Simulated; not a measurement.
trans-V(NHMe2)2Cl4 (C4H14Cl4N2V): single points at one geometry.

```yaml
crystal:
  periodic: [false, false, false]
  atoms:
    - {symbol: C, position_ang: [-1.304725, -0.457426, 2.799378]}
    - {symbol: C, position_ang: [0.367300, 1.320147, 2.805100]}
    - {symbol: C, position_ang: [-0.386066, -1.308645, -2.807283]}
    - {symbol: C, position_ang: [1.316892, 0.439349, -2.797398]}
    - {symbol: Cl, position_ang: [2.266866, 0.031763, 0.226912]}
    - {symbol: Cl, position_ang: [-2.261637, -0.022000, -0.217223]}
    - {symbol: Cl, position_ang: [-0.046879, 2.267802, -0.216173]}
    - {symbol: Cl, position_ang: [0.057102, -2.262647, 0.206857]}
    - {symbol: N, position_ang: [-0.075023, 0.063011, 2.178006]}
    - {symbol: N, position_ang: [0.077676, -0.060481, -2.177890]}
    - {symbol: V, position_ang: [0.002494, 0.002271, 0.000073]}
    - {symbol: H, position_ang: [0.664305, -0.632801, 2.319744]}
    - {symbol: H, position_ang: [-1.563662, -1.420169, 2.341161]}
    - {symbol: H, position_ang: [-2.126792, 0.247784, 2.619044]}
    - {symbol: H, position_ang: [-1.160675, -0.583666, 3.886861]}
    - {symbol: H, position_ang: [0.490395, 1.183101, 3.893838]}
    - {symbol: H, position_ang: [1.317934, 1.634628, 2.356496]}
    - {symbol: H, position_ang: [-0.382447, 2.100110, 2.617346]}
    - {symbol: H, position_ang: [-0.648935, 0.648678, -2.319194]}
    - {symbol: H, position_ang: [-1.340338, -1.609530, -2.357030]}
    - {symbol: H, position_ang: [0.351747, -2.100914, -2.624057]}
    - {symbol: H, position_ang: [-0.510133, -1.166320, -3.895233]}
    - {symbol: H, position_ang: [1.177579, 0.565553, -3.885504]}
    - {symbol: H, position_ang: [1.589725, 1.398788, -2.340349]}
    - {symbol: H, position_ang: [2.127298, -0.278384, -2.613494]}
basis:
  gaussian: {orbitals: STO-3G}
magnetization: {spin_polarized: true, initial_magnetization: 1}
hamiltonian: {xc: hf}
scf: {omitted_lower_state_checks: [starts]}
output: {orbitals: {seedname: orbitals}}
```

The file start.molden holds the orbitals of an earlier run on this structure, at another level or in another basis.

```sh
$ dft run in.yaml --threads 2 --pin off --events-out ev --progress --plain --max-ram 22528MiB --backend cuda --devices 0, --max-vram 18GiB
```

Output, abridged:

```
Functional definition: HF
1318 factors; integrals over basis functions are off by at most 4.6e-5 eV
mean field evaluation 1: about -82087.5559 eV, gradient 3.8e1 eV
mean field evaluation 2: about -82088.1816 eV, gradient 3.8e1 eV
mean field evaluation 4: about -82099.6733 eV, gradient 3.9e0 eV
mean field evaluation 8: about -82099.8914 eV, gradient 2.2e-1 eV
mean field evaluation 16: about -82099.8932 eV, gradient 1.0e-5 eV
mean field -82099.89321847 eV, -3017.1154264723 hartree, gradient 6.1e-6 eV, S^2 0.762089; 0 other end points of the search recorded, 0 dependent functions left out
reference -82099.89321847 eV, -3017.1154264723 hartree; 72, 71 occupied and 26, 27 virtual orbitals, 1318 factors
Total energy: -82099.89321847 eV, -3017.1154264723 hartree
Checks for a lower state left out: starts
```

Hardware: 2 threads of AMD EPYC 7R13 on a shared host and a share (18 GiB) of an NVIDIA H100 80GB HBM3. Wall time 1.8 s, peak host memory 0.78 GiB.

The first input with `gaussian: {orbitals: def2-TZVP, initial_orbitals: start.molden}`, `correlation: {method: mp2}` and without the key `hamiltonian` (abridged; 7 s):

```
Functional definition: HF
mean field evaluation 16: about -82986.6303 eV, gradient 1.8e-3 eV
mean field -82986.63034317 eV, -3049.7024147531 hartree, gradient 2.7e-6 eV, S^2 0.784000
31 core orbitals not correlated: weight in the atoms' cores, before any rotation towards them, 1.000 or more for the frozen orbitals, at most 0.000 for the correlated occupied ones
second order -63.65144081 eV of doubles, -0.00000000 eV of singles
Total energy: -83050.28178398 eV, -3052.0415620585 hartree
Checks for a lower state left out: starts
```

The first input with `gaussian: {orbitals: def2-SVP, initial_orbitals: start.molden}`, `hamiltonian: {xc: pbe, dispersion: d4}` (abridged; 3.3 s):

```
Functional definition: PBE
mean field -83080.94535343 eV, -3053.1684274511 hartree, gradient 2.7e-6 eV, S^2 0.765183
Total energy: -83081.92095278 eV, -3053.2042800660 hartree
Checks for a lower state left out: starts
```

First input, but with `gaussian: {orbitals: def2-TZVP, fitting: {mean_field: def2-universal-jkfit}, initial_orbitals: start.molden}`, `hamiltonian: {xc: {name: B3LYP}, dispersion: d4}` (abridged; 4.3 s):

```
Functional definition: B3LYP
mean field -83147.78189568 eV, -3055.6246250754 hartree, gradient 7.7e-6 eV, S^2 0.762446
Total energy: -83149.33744382 eV, -3055.6817904150 hartree
Checks for a lower state left out: starts
```

First input, but with `gaussian: {orbitals: def2-TZVP, fitting: {mean_field: def2-universal-jkfit}, initial_orbitals: start.molden}`, `hamiltonian: {xc: r2scan, dispersion: d4}` (abridged; 5.5 s):

```
Functional definition: r2SCAN
mean field -83137.92026253 eV, -3055.2622167416 hartree, gradient 1.2e-5 eV, S^2 0.771393
Total energy: -83138.19203771 eV, -3055.2722042952 hartree
Checks for a lower state left out: starts
```

Geometry: r2SCAN-D4/def2-SVP.

B3LYP takes the VWN-RPA correlation. Correlated methods freeze 31 core orbitals; core or outer-core shells of V are correlated, in sets that lack core-valence functions. Single mean-field runs in def2-TZVP are fitted with def2-universal-jkfit.
